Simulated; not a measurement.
Calculation: the program with frozen-core fic-MRCISD+Q@CASSCF(2e,2o)/cc-pVTZ // PBE0-D3(BJ)/def2-TZVP.

Input:
```yaml
crystal:
  periodic: [false, false, false]
  atoms:
    - { symbol: Si, position_ang: [1.791651, 0.123535, -0.282411] }
    - { symbol: C, position_ang: [0.000392, -0.000054, 0.002427] }
    - { symbol: Si, position_ang: [-1.791579, -0.123545, 0.282833] }
    - { symbol: H, position_ang: [2.203379, -0.803116, -1.372127] }
    - { symbol: H, position_ang: [2.534712, -0.234724, 0.956585] }
    - { symbol: H, position_ang: [2.154753, 1.513163, -0.673237] }
    - { symbol: H, position_ang: [-2.508588, 0.907127, -0.516716] }
    - { symbol: H, position_ang: [-2.282892, -1.469444, -0.120668] }
    - { symbol: H, position_ang: [-2.10183, 0.087058, 1.723313] }
basis:
  gaussian: { orbitals: cc-pVTZ }
correlation:
  method: fic_mrcisd_q
  active_space: { window: { electrons: 2, orbitals: 2 } }
magnetization:
  spin_polarized: false
  initial_magnetization: 2
```

Output:

```
WARN dft: RAYON_NUM_THREADS=2 ignored (pool sized by the plan → 2); use --threads N
Functional definition: HF
1040 factors; integrals over basis functions are off by at most 9.5e-4 eV
mean field evaluation 1: about -16845.9708 eV, gradient 1.8e1 eV
mean field evaluation 2: about -16845.9859 eV, gradient 1.8e1 eV
mean field evaluation 4: about -16848.6439 eV, gradient 3.9e0 eV
mean field evaluation 8: about -16848.7108 eV, gradient 1.1e-1 eV
mean field -16848.71098278 eV, -619.1787081506 hartree, gradient 1.8e-6 eV, S^2 2.000000; 0 other end points of the search recorded, 0 dependent functions left out
reference -16848.71098278 eV, -619.1787081506 hartree; 21, 19 occupied and 161, 163 virtual orbitals, 1040 factors
state -16848.71098278 eV, -619.1787081506 hartree
contracted CI cycle   1: correlation 0.00000000 eV, 0.0000000000 hartree, residual 2.99e1 eV
contracted CI cycle   2: correlation -9.91381111 eV, -0.3643258386 hartree, residual 3.69e0 eV
contracted CI cycle   3: correlation -10.08784318 eV, -0.3707213991 hartree, residual 8.65e-1 eV
contracted CI cycle   4: correlation -10.09683163 eV, -0.3710517185 hartree, residual 2.19e-1 eV
contracted CI cycle   5: correlation -10.09758884 eV, -0.3710795455 hartree, residual 6.67e-2 eV
contracted CI cycle   6: correlation -10.09765325 eV, -0.3710819124 hartree, residual 1.81e-2 eV
contracted CI cycle   7: correlation -10.09765799 eV, -0.3710820869 hartree, residual 4.94e-3 eV
contracted CI cycle   8: correlation -10.09765829 eV, -0.3710820978 hartree, residual 1.18e-3 eV
state -16848.71098278 eV, -619.1787081506 hartree; corrected -16860.34774143 eV, -619.6063511433 hartree
Total energy: -16860.34774143 eV, -619.6063511433 hartree
```
